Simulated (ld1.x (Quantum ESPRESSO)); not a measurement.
# What the settings do to the ultrasoft potential of lawrencium (Lr)

Base potential:

| Quantity | Value |
| --- | --- |
| Element | lawrencium |
| Generator | ld1.x (Quantum ESPRESSO) 7.5 |
| Type | ultrasoft |
| Functional | PBE |
| Relativity | scalar-relativistic |
| Frozen core | [Rn] |
| Valence charge | 17 |
| Reference configuration | 5f14 6d0 7s2 7p0 (charge +1) |
| Partial waves | 7s (bound): rcut 2.90, rcutus 3.20 bohr; 7s channel at -0.45 Ry: rcut 2.90, rcutus 3.20 bohr; 7p (bound, empty): rcut 2.55, rcutus 3.35 bohr; 7p channel at 4.45 Ry: rcut 2.55, rcutus 3.35 bohr; 6d (bound, empty): rcut 2.85, rcutus 3.00 bohr; 6d channel at 1.65 Ry: rcut 2.85, rcutus 3.00 bohr; 5f (bound): rcut 1.25, rcutus 1.55 bohr; 5f channel at -1.1 Ry: rcut 1.25, rcutus 1.55 bohr |
| Local potential | all-electron potential smoothed inside 2.20 bohr (lloc = -2) |
| Core correction | none |
| Augmentation charge | PSQ, inside the norm-conserving radii |

Cutoffs, loose and tight: the cutoffs (Ry, on a coarse ladder) from which the occupation-weighted sum of valence levels, in a spherical-Bessel basis at the reference potential, stays within 10 and 1 mRy of its value at 400 Ry. They do not see the model core or the augmentation charge, which bear on the density cutoff. Test errors are all-electron minus pseudo excitation energies from the reference, over the configurations 5f14 6d0 7s2 7p1; 5f14 6d0 7s1 7p0; 5f14 6d0 7s0 7p0; 5f14 6d0.5 7s1.5 7p1; 5f13 6d1 7s2 7p0; 5f13 6d1 7s2 7p1; 5f13 6d0 7s2 7p1. A dash means not determined; rows that change the core or the reference have their own tests.

```tsv
change	outcome	cutoff, loose	cutoff, tight	bound ghosts	largest test error (meV)
base	generated	80 Ry	140 Ry	none	-321
local potential all-electron potential smoothed inside 3.02 bohr (lloc = -2)	generated	80 Ry	140 Ry	none	-467
core correction a·sin(br)/r model core inside 1.12 bohr	generated	80 Ry	140 Ry	none	-452
local potential all-electron potential smoothed inside 3.35 bohr (lloc = -1)	generated	80 Ry	140 Ry	none	-482
```

Problem. What comes out with this change to the base: reference 5f13 6d1 7s2 7p1?

Solution. outcome: generated; cutoff, loose: 80 Ry; cutoff, tight: 140 Ry; bound ghosts: none; largest test error (meV): -2289 over the solved tests; 2 of 7 tests not solved or not reliable.

Problem. What comes out with this change to the base: waves 7s (bound): rcut 2.90, rcutus 3.52 bohr; 7s channel at -0.45 Ry: rcut 2.90, rcutus 3.52 bohr?

Solution. outcome: generated; cutoff, loose: 80 Ry; cutoff, tight: 140 Ry; bound ghosts: none; largest test error (meV): +327.

Problem. What comes out with this change to the base: type TM; waves now 7s (bound): rc 3.20 bohr; 6d (bound): rc 3.00 bohr; 5f (bound): rc 1.55 bohr; 7p (bound): rc 3.35 bohr; local potential the p channel?

Solution. outcome: generated; cutoff, loose: 160 Ry; cutoff, tight: 230 Ry; bound ghosts: none; largest test error (meV): -1200.

Run times: 7 timed runs behind this took 2.4 to 5 s of wall time each (median 2.8 s), on one thread (processor not recorded).
